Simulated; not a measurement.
Polarisability of the astatine ion At7+, [Xe] 4f14 5d10, at imaginary frequency. Method: non-relativistic Kohn-Sham, LDA (Slater exchange, Perdew-Wang correlation), spin-polarised, spherical densities, point nucleus; relativity is left out, which matters for an element this heavy; computed with a radial shooting solver on a logarithmic mesh with Libxc functionals. Response by self-consistent Sternheimer equations with the Hartree and adiabatic LDA kernel.

w (hartree)  alpha1(iw) (bohr^3)  alpha2(iw) (bohr^5)
0.00266                    1.725                2.728
0.0143                     1.725                2.728
0.0360                     1.724                2.728
0.0697                     1.724                2.726
0.118                      1.721                2.721
0.186                      1.717                2.712
0.280                      1.707                2.691
0.413                      1.687                2.649
0.605                      1.647                2.569
0.892                      1.566                2.421
1.35                       1.409                2.168
2.12                       1.127                1.773
3.59                      0.7191                1.219
6.94                      0.3176               0.5789
17.5                     0.08514               0.1323

Static values: alpha1 = 1.725 bohr^3 (0.2556 angstrom^3; uncoupled 2.622), alpha2 = 2.728 bohr^5, alpha3 = 6.714 bohr^7. C6 = 6.830, C8 = 54.63, triple-dipole C9 = 8.497 atomic units. One-pole (London) frequency 4 C6 / (3 alpha1^2) = 3.062 hartree, against 4.605 for minus the highest occupied eigenvalue. The dipole shielding factor is 0.918, as the force sum rule N/Z = 0.918 demands.

Cost: the calculation behind this took 3.5 s of wall time on one thread (processor not recorded).
